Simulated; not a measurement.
Results of a calculation; reference values are marked as such.
All-electron atom: Hs+ in [Rn] 5f14 6d5 7s2.

Code: a radial shooting solver on a logarithmic mesh with Libxc functionals. Model: scalar-relativistic Kohn-Sham, PBEsol, spin-unpolarised, spherical densities, finite nucleus; Fermi nuclear charge, rms radius 5.97 fm (estimated from 0.836 A^(1/3) + 0.57 fm).

Energy parts (hartree):
part                        energy
total                  -42515.2928
kinetic                 54594.0685
electron-nucleus      -111778.9241
Hartree                 15296.2077
exchange-correlation     -626.6448

Orbitals (lengths in bohr, moments of r in powers of bohr):
| orbital | occ. | eigenvalue (hartree) | <r> | <r^4> |
|---|---|---|---|---|
| 1s | 2 | -6397.357 | 0.01051 | 7.850e-08 |
| 2s | 2 | -1279.478 | 0.04410 | 9.801e-06 |
| 2p | 6 | -986.1596 | 0.04359 | 0.00001108 |
| 3s | 2 | -339.4470 | 0.1147 | 0.0003469 |
| 3p | 6 | -260.7277 | 0.1232 | 0.0004875 |
| 3d | 10 | -209.0644 | 0.1133 | 0.0003891 |
| 4s | 2 | -94.96762 | 0.2450 | 0.006537 |
| 4p | 6 | -69.44953 | 0.2720 | 0.01020 |
| 4d | 10 | -49.77416 | 0.2808 | 0.01241 |
| 4f | 14 | -30.94021 | 0.2679 | 0.01163 |
| 5s | 2 | -23.81004 | 0.4874 | 0.09792 |
| 5p | 6 | -15.40932 | 0.5601 | 0.1748 |
| 5d | 10 | -8.38483 | 0.6368 | 0.3120 |
| 5f | 14 | -1.94638 | 0.8009 | 1.007 |
| 6s | 2 | -4.21619 | 1.024 | 1.934 |
| 6p | 6 | -2.09727 | 1.289 | 5.118 |
| 6d | 5 | -0.52155 | 1.953 | 34.07 |
| 7s | 2 | -0.57873 | 2.595 | 85.28 |

The highest occupied level is 6d at -14.192 eV. Summed over all electrons, <r^2> = 71.59 bohr^2, which gives a Langevin (diamagnetic) susceptibility term of -56.7 x 10^-6 cm^3/mol. The density falls to 0.001 e/bohr^3 at r = 4.30 bohr. For comparison, the ionisation energy in NIST's Atomic Spectra Database is 18.2 eV (semi-empirical). In exact Kohn-Sham theory the highest level is minus the ionisation energy, but local and semilocal functionals leave it too shallow, through self-interaction and a potential that decays too fast; potentials with the right tail come closer. The electron density at the nucleus is 2.816e+07 e/bohr^3 (large components only).

Beside tabulated values, note that spin-unpolarised runs miss the spin-polarisation part of the exchange energy of open shells, and scalar-relativistic runs lack spin-orbit coupling.

The run behind this needed 0.18 s (wall time) on one thread (processor not recorded).
